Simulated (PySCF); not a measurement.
Ligands exchanged one at a time, B N(CH3)2-H. All species are isolated molecules in the gas phase. One relaxed conformer stands for each flexible species; it need not be the lowest. Strings in code marks are SMILES.

The HOMO–LUMO gap from two functionals at the same geometries (PBE0-D4/def2-SVP), both in PySCF: PBE-D3(BJ)/def2-TZVP and PBE0-D4/def2-TZVP. 

```csv
species,PBE-D3(BJ)/def2-TZVP (eV)
0 of 3 N(CH3)2 replaced by H (`CN(C)B(N(C)C)N(C)C`),4.64
"1 of 3 N(CH3)2 replaced by H (`N(C)(C)BN(C)C` (C–N–B–N torsion -16°, N–B–N–C torsion -16°))",4.91
2 of 3 N(CH3)2 replaced by H (`N(C)(B)C` (H–B–N–C torsion 0°)),5.42
3 of 3 N(CH3)2 replaced by H (`B`),5.38
```

Question: What does PBE0-D4/def2-TZVP give for each?

Answer: 
- 0 of 3 N(CH3)2 replaced by H (`CN(C)B(N(C)C)N(C)C`): 6.67
- 1 of 3 N(CH3)2 replaced by H (`N(C)(C)BN(C)C` (C–N–B–N torsion -16°, N–B–N–C torsion -16°)): 6.90
- 2 of 3 N(CH3)2 replaced by H (`N(C)(B)C` (H–B–N–C torsion 0°)): 7.56
- 3 of 3 N(CH3)2 replaced by H (`B`): 7.92
Over these rows, drawn at random from the members with no instability flagged (it was tested for open shells, ions and some series alone), PBE minus PBE0-D4: mean -2.17 eV, from -2.54 eV to -1.99 eV.
